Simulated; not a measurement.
The gradient vanishes at this geometry of [ZrH2(CH3)]+ (point group Cs).

```xyz
7

Zr    -1.1755     0.4967    -0.0952
H     -1.6673    -0.1763     1.5116
H     -1.7014    -0.7369    -1.3111
C      0.8811     0.1234    -0.0461
H      1.0271    -0.3259     0.9619
H      1.0034    -0.6801    -0.8069
H      1.6327     0.9108    -0.2140
```
Charge +1, spin multiplicity 1.

**Question.** Minimum or saddle, according to PBE-D3(BJ)/def2-TZVP with def2 ECPs, restricted?

**Answer.** Minimum. Vibrational wavenumbers (cm⁻¹): 126, 218, 282, 422, 462, 512, 590, 1106, 1296, 1298, 1754, 1772, 2872, 2944, 3038. The finite-difference Hessian keeps the D3 coordination weights fixed.
